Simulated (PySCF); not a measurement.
Two species compared at the same levels of theory.

First species: C4H8ClNSi.
Geometry (GFN2-xTB, Å), atoms numbered from 1 in this order:
```xyz
15
C4H8ClNSi angstrom
C      0.433    1.014   -1.176
C     -0.138   -0.261   -0.560
C      0.955   -0.996    0.238
C      1.405   -0.214    1.359
N      1.753    0.424    2.242
Si    -1.687    0.105    0.508
Cl    -2.316   -1.643    1.293
H      1.273    0.787   -1.832
H      0.782    1.691   -0.399
H     -0.325    1.529   -1.762
H     -0.428   -0.930   -1.379
H      0.574   -1.950    0.616
H      1.820   -1.201   -0.402
H     -2.737    0.632   -0.361
H     -1.367    1.024    1.593
```

Second species: C4H9FOSi2.
InChI=1S/C4H9FOSi2/c5-2-1-4(6)8-3-7/h1-2H,3,8H2,7H3/b2-1+

Levels: PBE0/def2-SVPD for dipole moment, HOMO energy, LUMO energy, HOMO–LUMO gap, static isotropic polarisability and electronic spatial extent ⟨r²⟩ about the centre of nuclear charge; TDDFT PBE0/def2-SVPD for lowest singlet excitation; TDA PBE0/def2-SVPD for lowest triplet excitation (Tamm–Dancoff); GFN2-xTB for rotational constant A and rotational constant C. Geometries: GFN2-xTB. Each species is one conformer at its optimised geometry, gas phase, non-relativistic unless stated. Electronic properties by PySCF.

Dipoles, sizes and rotational constants follow the conformer. The torsions of the flexible species, by atom-mapped SMILES:
- `[CH3:1][C@@H:2]([CH2:3][C:4]#[N:5])[SiH2:6][Cl:7]`: C1–C2–C3–C4 64°, C1–C2–Si6–Cl7 -179°
- `[O:1]=[C:2](/[CH:3]=[CH:4]/[F:5])[SiH2:6][CH2:7][SiH3:8]`: O1–C2–C3–C4 4°, O1–C2–Si6–C7 91°, C2–Si6–C7–Si8 59°

Values for the first species:

- Dipole moment: 3.95 D
- HOMO energy: -8.68 eV
- LUMO energy: -0.05 eV
- HOMO–LUMO gap: 8.63 eV
- Lowest singlet excitation: 7.30 eV
- Lowest triplet excitation (Tamm–Dancoff): 6.41 eV
- Static isotropic polarisability: 87.8 au
- Electronic spatial extent ⟨r²⟩ about the centre of nuclear charge: 1247 bohr²
- Rotational constant A: 2.394 GHz
- Rotational constant C: 0.973 GHz

Task: Estimate the same properties for the second species, and the change in each.

Result: 
```json
{"property": "dipole moment", "first": "3.95 D", "second": "1.89 D", "second less first": "-2.06 D"}
{"property": "HOMO energy", "first": "-8.68 eV", "second": "-7.03 eV", "second less first": "+1.65 eV"}
{"property": "LUMO energy", "first": "-0.05 eV", "second": "-2.25 eV", "second less first": "-2.20 eV"}
{"property": "HOMO–LUMO gap", "first": "8.63 eV", "second": "4.78 eV", "second less first": "-3.85 eV"}
{"property": "lowest singlet excitation", "first": "7.30 eV", "second": "2.89 eV", "second less first": "-4.41 eV"}
{"property": "lowest triplet excitation (Tamm–Dancoff)", "first": "6.41 eV", "second": "2.33 eV", "second less first": "-4.08 eV"}
{"property": "static isotropic polarisability", "first": "87.8 au", "second": "107.0 au", "second less first": "+19.2 au"}
{"property": "electronic spatial extent ⟨r²⟩ about the centre of nuclear charge", "first": "1247 bohr²", "second": "1872 bohr²", "second less first": "+625 bohr²"}
{"property": "rotational constant A", "first": "2.394 GHz", "second": "1.732 GHz", "second less first": "-0.662 GHz"}
{"property": "rotational constant C", "first": "0.973 GHz", "second": "0.593 GHz", "second less first": "-0.380 GHz"}
```

On the first: S1 lies 1.33 eV below the HOMO–LUMO gap; its leading configuration is HOMO→LUMO, weight 0.89. The polarisability is 13.01 Å³ as a volume (1 au = 0.148185 Å³), or 1.25 au for each of the 70 electrons.

On the second: 1 of the 8 computed singlets lies in the visible range (750 to 380 nm, 1.65 to 3.26 eV), with an oscillator strength of 0.001. S1 lies 1.89 eV below the HOMO–LUMO gap; its leading configuration is HOMO→LUMO, weight 0.98.

Time and hardware: of two timed runs behind this (TDDFT PBE0/def2-SVPD; inputs of 15 to 17 atoms), the shorter took 73 s of wall time and the longer 2.4 min, on one thread of Intel Xeon at 2.5 GHz (where recorded). Some hosts were shared, so the times are rough.
